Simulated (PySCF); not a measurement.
**[La(mal)]2+ at several levels of theory**

Computed with PySCF 2.14.0 (density fitting, no spin-orbit coupling) at the geometry relaxed with PBE0:

```xyz
9
[La(mal)]2+ (singlet)
La    0.0000    0.0000   -0.6710
O     1.3263    0.0000    1.0709
O    -1.3263    0.0000    1.0709
C     1.2214    0.0000    2.3645
C    -1.2214    0.0000    2.3645
C     0.0000    0.0000    3.0348
H     2.1708    0.0000    2.9223
H    -2.1708    0.0000    2.9223
H     0.0000    0.0000    4.1271
```

| level | basis | state | HOMO (eV) | gap (eV) | charge on La1 (e) | population of f-type functions on La1 (core shells left out) | dipole about the centre of mass (D) | largest force component (eV/Å) |
| --- | --- | --- | --- | --- | --- | --- | --- | --- |
| PBE0 | La def2-SVP with ECP46, O def2-SVP, C def2-SVP, H def2-SVP | singlet | -16.45 | 4.37 | 1.87 | 0.12 | 1.88 | 0.01 |
| r2SCAN | the same | singlet | -15.65 | 2.98 | 1.86 | 0.11 | 1.76 | 0.32 |
| PBE0 | La def2-TZVP with ECP46, O def2-TZVP, C def2-TZVP, H def2-TZVP | singlet | -16.36 | 4.36 | 1.90 | 0.12 | 1.82 | 0.51 |

Charges are Mulliken's, which hang on the basis. The relaxation used the grid (50, 194), these runs (75, 302) or, all-electron (x2c bases, spin-free X2C Hamiltonian), (99, 590).

Q: What does B3LYP with La def2-SVP with ECP46, O def2-SVP, C def2-SVP, H def2-SVP give here?

A: state singlet, HOMO (eV) -16.22, gap (eV) 3.93, charge on La1 (e) 1.84, population of f-type functions on La1 (core shells left out) 0.12, dipole about the centre of mass (D) 1.77, largest force component (eV/Å) 0.40. Time: 7.2 s on 2 threads of Arm Neoverse V1 (shared host), from an already converged density.

In the first row's basis the gap widens with exact exchange: 3.0 eV for r2SCAN (none); 3.9 to 4.4 eV for B3LYP, PBE0 (a fixed share).
